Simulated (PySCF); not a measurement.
The gradient vanishes at this geometry of SiH5.

```xyz
6

Si    -0.0002     0.0000     0.0000
H     -0.0002     0.0000     1.6000
H     -0.0002     0.0000    -1.6000
H      1.5082     0.0000     0.0000
H     -0.7544     1.3063     0.0000
H     -0.7544    -1.3063     0.0000
```
Charge 0, spin multiplicity 2.

Task: Is this stationary point a minimum or a saddle point for PBE0-D3(BJ)/def2-SVP, unrestricted, density fitting as run in PySCF? Give the evidence from the Hessian.

Result: First-order saddle, 382i cm⁻¹. Vibrational wavenumbers (cm⁻¹): 382i, 336, 337, 805, 805, 980 (the lowest ones). The lowest imaginary mode moves mainly H4, H5, H6. Stepping along it and relaxing lowers the energy by 6.16 kcal/mol: it ends as a complex of H4Si + H (closest contact H3···H6 3.1 Å), SMILES [H].[SiH4], and the point group is then C3v (minimum of the loosely bound pieces). Grid noise in these wavenumbers is a few cm⁻¹. At the final point <S²> = 0.75. At the end point: Which piece holds the spin is not read from the run. At the end point: Distances between the pieces and their soft modes are only loosely converged.
